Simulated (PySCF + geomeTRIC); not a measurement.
Species: [Y(OH)3] (charge 0, multiplicity 1).

Problem. Give a relaxed geometry from TPSS-D3(BJ)/def2-SVP (PySCF + geomeTRIC).

Solution. This is not unique; one that fits is the end point of this relaxation (other conformers can exist).
Cartesian coordinates (Å) in one orientation:
```xyz
7

Y      0.106    -0.205    -0.079
O     -0.506    -1.307     1.518
H     -0.810    -1.833     2.268
O      1.246     1.459     0.197
H      1.780     2.251     0.340
O     -0.477    -0.743    -1.953
H     -0.754    -0.985    -2.845
```
